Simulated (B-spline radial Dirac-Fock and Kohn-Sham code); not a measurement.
## Energy-loss ionisation edge N3 of Bi

System: the Bi atom, [Xe] 4f14 5d10 6s2 6p3. Level of theory: the first Born approximation with generalised oscillator strengths from a Dirac-Hartree-Slater potential (longitudinal and transverse terms; continuum final states only, so no white lines or fine structure); a radial B-spline solver. The edge is taken at 678.8 eV (tabulated value).

Input of the calculation (task.json; shells as n, l, electrons):

```json
{"items": [{
  "Z": 83,
  "q": 0,
  "cfg": [[1, 0, 2], [2, 0, 2], [2, 1, 6], [3, 0, 2], [3, 1, 6], [3, 2, 10], [4, 0, 2], [4, 1, 6], [4, 2, 10], [4, 3, 14], [5, 0, 2], [5, 1, 6], [5, 2, 10], [6, 0, 2], [6, 1, 3]],
  "A": 209,
  "rrms": 5.5211,
  "do": "eels",
  "beams": [[60, 5], [60, 10], [60, 50], [80, 10], [80, 50], [80, 100], [100, 10], [100, 20], [120, 10], [120, 50], [200, 5], [300, 5], [300, 50], [300, 100]],
  "edges": {"N3": 678.8}
}]}
```

Command: `python xray2_run.py task.json out`

Generalised oscillator strength df/dE of the whole subshell in 10⁻³ per eV, against momentum transfer:

```
q (1/a₀)  1 eV above  10 eV above  100 eV above  200 eV above
  0.0400        1.32         1.81          1.68          1.51
  0.0695        1.32         1.81          1.68          1.51
   0.121        1.32         1.81          1.68          1.51
   0.210        1.32         1.81          1.68          1.51
   0.365        1.32         1.80          1.68          1.51
   0.634        1.32         1.77          1.68          1.52
    1.10        1.32         1.70          1.67          1.54
    1.91        1.33         1.54          1.64          1.61
    3.33        1.34         1.35          1.52          1.80
    5.78       0.852         1.02          1.20          1.71
    10.0       0.158        0.252         0.405         0.547
    17.5     0.00339      0.00944        0.0245        0.0289
    30.3    0.000340     0.000524       0.00105       0.00119
```

As q goes to zero the values tend to the optical oscillator strength. At 200 eV above the edge the largest value on this grid is at q = 3.33 per a₀; a free electron at rest would take up the loss of 879 eV at q = 8.04 per a₀, where the Bethe ridge forms once the loss is well above the edge energy.
